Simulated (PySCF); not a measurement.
Ge₂H₆.
SMILES: `[GeH3][GeH3]`

Jobs on this species (8 atoms, 70 electrons) with PySCF (density fitting). Hardware of each: one thread, Intel Xeon 6975P-C (x86_64), no GPU, on a shared host. Times come from a shared host and carry two figures at best. Peak memory is the resident size of the whole Python process, interpreter and libraries included.

```csv
level and settings,work,basis functions,SCF cycles,wall time,peak memory
"KT3/pcseg-1, energy threshold 1e-06 Eh","shieldings, charges and field gradients",84,?,?,?
PBE0/pcSseg-1,"shieldings, charges and field gradients",112,?,?,?
"B3LYP/6-311G**, IEF-PCM methanol, fitting basis def2-qzvpp-jkfit","12 singlets by TDA, polarisability",124,8,4.5 s,0.57 GiB
PBE0/def2-SVPD,"6 singlets by full TDDFT, 2 Tamm–Dancoff triplets, polarisability",124,9,5.6 s,0.58 GiB
```

Fill in the missing figures.

- KT3/pcseg-1, energy threshold 1e-06 Eh; shieldings, charges and field gradients: 4.4 s, 0.48 GiB, 5 SCF cycles
- PBE0/pcSseg-1; shieldings, charges and field gradients: 5.7 s, 0.59 GiB, 10 SCF cycles

What do all jobs in the table cost together?

About 20 s; the longest takes about 28 % of that, and about 1.3 times as long as the shortest.
